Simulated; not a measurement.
Results of a calculation; reference values are marked as such.
Species: the einsteinium ion Es67+. Configuration: [Ar] 3d10 4s2 4p2.

Code: a radial shooting solver on a logarithmic mesh with Libxc functionals. Model: scalar-relativistic Kohn-Sham, LDA (Slater exchange, VWN5 correlation), spin-polarised, spherical densities, finite nucleus; open shells are filled with parallel spins first (spin-orbit coupling, left out, can overturn this in heavy ions); Fermi nuclear charge, rms radius 5.85 fm (estimated from 0.836 A^(1/3) + 0.57 fm).

Energy parts (hartree):
| part | energy |
|---|---|
| total | -29737.1264 |
| kinetic | 36917.8749 |
| electron-nucleus | -70817.8920 |
| Hartree | 4511.8958 |
| exchange-correlation | -349.0050 |

Orbitals (lengths in bohr, moments of r in powers of bohr; r(90%) holds 90 % of the orbital's charge):
\begin{tabular}{lrrrrr}
orbital & occ. & eigenvalue (hartree) & r(90%) & <r^4> & <r> \\ \hline
1s up & 1 & -5264.742 & 0.0228 & 1.314e-07 & 0.01220 \\
1s down & 1 & -5264.606 & 0.0228 & 1.314e-07 & 0.01220 \\
2s up & 1 & -1140.746 & 0.0801 & 0.00001717 & 0.05109 \\
2s down & 1 & -1140.662 & 0.0801 & 0.00001717 & 0.05109 \\
2p up & 3 & -952.3209 & 0.0797 & 0.00001685 & 0.04862 \\
2p down & 3 & -952.2105 & 0.0797 & 0.00001686 & 0.04862 \\
3s up & 1 & -404.4208 & 0.191 & 0.0005640 & 0.1302 \\
3s down & 1 & -404.2991 & 0.191 & 0.0005633 & 0.1302 \\
3p up & 3 & -352.2591 & 0.202 & 0.0006912 & 0.1351 \\
3p down & 3 & -352.1216 & 0.201 & 0.0006898 & 0.1351 \\
3d up & 5 & -313.7961 & 0.188 & 0.0005170 & 0.1226 \\
3d down & 5 & -313.6724 & 0.188 & 0.0005157 & 0.1226 \\
4s up & 1 & -199.1401 & 0.364 & 0.007667 & 0.2570 \\
4s down & 1 & -198.6039 & 0.364 & 0.007661 & 0.2569 \\
4p up & 2 & -179.5602 & 0.386 & 0.009642 & 0.2706 \\
4p down & 0 & -179.0117 & 0.386 & 0.009646 & 0.2705 \\
\end{tabular}

The highest occupied level is 4p up at -4886.1 eV. The spin density at the nucleus is -300.9 e/bohr^3 (1s -168.2, 2s 44.7, 3s -21.8, 4s -155.7). For comparison, the ionisation energy in NIST's Atomic Spectra Database is 5260 eV (theoretical). In exact Kohn-Sham theory the highest level is minus the ionisation energy, but local and semilocal functionals leave it too shallow, through self-interaction and a potential that decays too fast; potentials with the right tail come closer. Spin moment in Bohr magnetons: 2.

The run behind this took 0.18 s of wall time on one thread (processor not recorded).
